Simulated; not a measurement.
Values are calculated unless marked as measured or tabulated.
Q: Species: Og. Configuration: [Rn] 5f14 6d10 7s2 7p6 (a chosen configuration; the ground configuration is not known). Level of theory: scalar-relativistic Kohn-Sham, BLYP, spin-polarised, spherical densities, finite nucleus; Fermi nuclear charge, rms radius 6.14 fm (estimated from 0.836 A^(1/3) + 0.57 fm) (a radial shooting solver on a logarithmic mesh with Libxc functionals). Some entries of the table are withheld. Estimate them.

orbital  occ.  eigenvalue (eV)  <r> (bohr)
1s          2        -222707.1    0.008801
2s          2        -46630.25     0.03707
2p          6        -33540.99     0.03876
3s          2        -12673.54     0.09760
3p          6        -9208.688      0.1092
3d         10        -7341.120      0.1015
4s          2              (1)      0.2081
4p          6        -2614.811      0.2385
4d         10              (2)      0.2469
4f         14              (3)      0.2330
5s          2        -1032.773      0.4068
5p          6        -655.1464         (4)
5d         10        -391.4294      0.5352
6s          2        -221.5697      0.8024
5f         14        -154.5812      0.6111
6p          6        -111.7633       1.000
6d         10         -35.8780       1.300
7s          2         -27.6070       1.791
7p          6          -6.9470       2.709

A: 
(1) 4s eigenvalue (eV): -3732.841
(2) 4d eigenvalue (eV): -1906.416
(3) 4f eigenvalue (eV): -1279.170
(4) 5p <r> (bohr): 0.4780

Timing: the run behind this took 0.42 s of wall time on one thread (processor not recorded).
